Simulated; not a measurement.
All-electron atom: Es93+ in [He] 2s2 2p1 3p1 (not the ground configuration).

Calculated with a radial shooting solver on a logarithmic mesh with Libxc functionals: Dirac Kohn-Sham, exchange-only B88, spin-unpolarised, spherical densities, finite nucleus; open shells fill j = l - 1/2 first; Fermi nuclear charge, rms radius 5.85 fm (estimated from 0.836 A^(1/3) + 0.57 fm).

Energy parts (hartree):
| part | energy |
|---|---|
| total | -16360.0955 |
| kinetic | 23745.7362 |
| electron-nucleus | -40463.6024 |
| Hartree | 491.9438 |
| exchange | -134.1732 |

Orbitals (lengths in bohr, moments of r in powers of bohr; <r^-3> diverges for s and p1/2; r(max) is where P^2 peaks):
| orbital | occ. | eigenvalue (hartree) | <r^2> | <r> | r(max) | <r^-3> |
|---|---|---|---|---|---|---|
| 1s1/2 | 2 | -5572.337 | 0.0002103 | 0.01217 | 0.007057 | - |
| 2s1/2 | 2 | -1398.633 | 0.002894 | 0.04885 | 0.04247 | - |
| 2p1/2 | 1 | -1383.452 | 0.001925 | 0.03883 | 0.02936 | - |
| 2p3/2 | 0 | -1162.814 | 0.002952 | 0.04933 | 0.03882 | 50610 |
| 3s1/2 | 0 | -584.2089 | 0.01614 | 0.1182 | 0.1138 | - |
| 3p1/2 | 1 | -579.2121 | 0.01388 | 0.1086 | 0.1033 | - |
| 3p3/2 | 0 | -515.0103 | 0.01790 | 0.1241 | 0.1193 | 16430 |
| 3d3/2 | 0 | -510.5236 | 0.01244 | 0.1037 | 0.08813 | 3223 |
| 3d5/2 | 0 | -495.8505 | 0.01350 | 0.1085 | 0.09248 | 2336 |
| 4p1/2 | 0 | -313.1864 | 0.05088 | 0.2107 | 0.2148 | - |
| 4p3/2 | 0 | -286.7955 | 0.06113 | 0.2315 | 0.2375 | 7063 |
| 4f5/2 | 0 | -277.6323 | 0.03864 | 0.1861 | 0.1649 | 355.1 |
| 4f7/2 | 0 | -274.8106 | 0.03986 | 0.1892 | 0.1678 | 325.4 |

The highest occupied level is 3p1/2 at -15761.2 eV. The configuration is held as typed, so some empty levels lie below it. The electron density at the nucleus is 1.066e+07 e/bohr^3. The density falls to 0.001 e/bohr^3 at r = 0.34 bohr. Summed over all electrons, <r^2> = 0.02201 bohr^2, which gives a Langevin (diamagnetic) susceptibility term of -0.0174 x 10^-6 cm^3/mol.

Time and hardware: the calculation behind this took 0.07 s on one thread (processor not recorded).
